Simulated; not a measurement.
CH5GaO2 (`C[O][GaH][OH]`) from Hartree–Fock to CCSD(T)

Cartesian coordinates in Å:
```
C -0.595 -1.207 -0.711
O 0.626 -0.507 -0.772
Ga 0.982 0.901 0.240
O -0.367 1.322 1.332
H -1.085 -1.179 -1.691
H -1.289 -0.795 0.030
H -0.405 -2.255 -0.458
H 2.336 1.639 0.137
H -0.203 2.081 1.894
```

Total charge 0; spin multiplicity 1. Correlated methods include outer-core shells of Ga, which these sets cover unevenly. Scalar relativity is left out up to krypton. The geometry is a stationary point of PBE0-D4/def2-TZVP. It is one conformer, not always the lowest. Frozen core, restricted reference.

| basis | HF (Eh) | MP2 corr. |
| --- | --- | --- |
| def2-SVP | -2113.39341 | -0.73370 |
| def2-TZVPP | -2113.87896 | -0.88801 |
| def2-QZVPP | -2113.92934 | -1.18536 |

**Question.** Estimate the CCSD correlation energy and the (T) correction in each basis where they were run (hartree).

**Answer.** 
```json
{"basis": "def2-SVP", "CCSD corr.": "-0.75153", "(T)": "-0.02001"}
{"basis": "def2-TZVPP", "CCSD corr.": "-0.90073", "(T)": "-0.03406"}
{"basis": "def2-QZVPP", "CCSD corr.": "-1.17185", "(T)": "-0.04182"}
```

Wall-clock times of runs on this molecule (9 atoms): PBE0-D4/def2-SVP single point, 1.5 s on 2 threads; PBE0-D4/def2-TZVP vibrational analysis, 2.4 min on one NVIDIA H100 GPU, with 2 threads. The processor was AMD EPYC 7R13. The hosts and some GPUs were shared, and the program was a development build.
